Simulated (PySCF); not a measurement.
**Spinor energies of Bk⁷⁸⁺ (berkelium, charge +78)**

Start: [Ar] 3d1; 3d3/2 filled at m_j = +3/2. Calculated with PySCF 2.14 in an even-tempered Gaussian basis (15 s from 31 bohr⁻², ratio 2.8; 13 p from 41 bohr⁻², ratio 2.8; 8 d from 41 bohr⁻², ratio 2.8; 3 f from 120 bohr⁻², ratio 3): generalised Hartree-Fock with the X2C-1e Hamiltonian and a Gaussian nucleus; one run each with spin-orbit coupling (SO) switched off, then screened by Boettger's factors.

```
spinor shell  electrons  ε, spin-free (eV)  ε, screened SO (eV)  weight of nominal j (screened SO)  rms radius, screened SO (bohr)
       1s1/2          2          -139350.0            -139240.8                              1.000                          0.0140
       2s1/2          2           -32172.2             -32136.9                              1.000                          0.0566
       2p1/2          2           -27533.2             -31312.8                              1.000                          0.0471
       2p3/2          4           -27533.2             -26241.3                              1.000                          0.0570
       3s1/2          2           -12531.6             -12520.7                              1.000                           0.140
       3p1/2          2           -11191.9             -12194.4                              1.000                           0.132
       3p3/2          4           -11191.9             -10837.0                              1.000                           0.149
       3d3/2          1           -10323.6             -10486.8                              1.000                           0.126
```

```csv
quantity,spin-free,screened SO
E (hartree),-24481.44891,-24605.21654
M_J,3/2,3/2
⟨J²⟩,4.008,3.750
⟨L²⟩,6.000,6.206
⟨S²⟩,0.750,0.956
```

Each row is a mean over spinors that exchange with the open shell spreads, by up to 37.908 eV (3p1/2).

Breit and QED terms are absent; they matter most for the inner s and p1/2 levels.

Densities and radii are taken from the X2C orbitals without a picture-change correction, which distorts them close to the nucleus.

Without spin-orbit coupling the j labels of p, d and f shells carry no meaning; the spin-free column gives the mean over the occupied spinors of each nl shell, and its ⟨J²⟩ belongs to a mixture of degenerate components.
